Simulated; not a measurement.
Values are calculated unless marked as measured or tabulated.
Tc37+, 6 electrons, occupied as [He] 2p4 (not the ground configuration).

Code: a radial shooting solver on a logarithmic mesh with Libxc functionals. Model: scalar-relativistic Kohn-Sham, PBE, spin-polarised, spherical densities, finite nucleus; open shells are filled with parallel spins first (spin-orbit coupling, left out, can overturn this in heavy ions); Fermi nuclear charge, rms radius 4.4112 fm.

Energy parts (eV):
total: -73027.260
kinetic: 76102.581
electron-nucleus: -153118.403
Hartree: 5299.848
exchange-correlation: -1311.286

Orbitals (lengths in bohr, moments of r in powers of bohr; <r^-3> diverges for s and p1/2; r(max) is where P^2 peaks):
orbital  occ.  eigenvalue (eV)  <1/r>   r(max)      <r^4>  <r^-3>
1s up       1        -23715.35  44.80  0.02225  6.403e-06       -
1s down     1        -23697.38  44.83  0.02224  6.380e-06       -
2s up       0        -5419.378  10.66   0.1224  0.0009363       -
2s down     0        -5380.656  10.62   0.1226  0.0009485       -
2p up       3        -5182.787  10.31  0.09683  0.0006264    3125
2p down     1        -5139.021  10.29  0.09696  0.0006363    3115
3p up       0        -2220.873  4.429   0.3008    0.01975   883.6
3p down     0        -2208.926  4.417   0.3019    0.02007   880.3

The highest occupied level is 2p down at -5139.0 eV. The configuration is held as typed, so some empty levels lie below it. Spin moment in Bohr magnetons: 2. Summed over all electrons, <r^2> = 0.07575 bohr^2, which gives a Langevin (diamagnetic) susceptibility term of -0.06 x 10^-6 cm^3/mol. The spin density at the nucleus is -56.87 e/bohr^3 (1s -56.87). The electron density at the nucleus is 9.081e+04 e/bohr^3 (large components only).

Run time: the calculation behind this took 0.11 s (wall time) on one thread (processor not recorded).
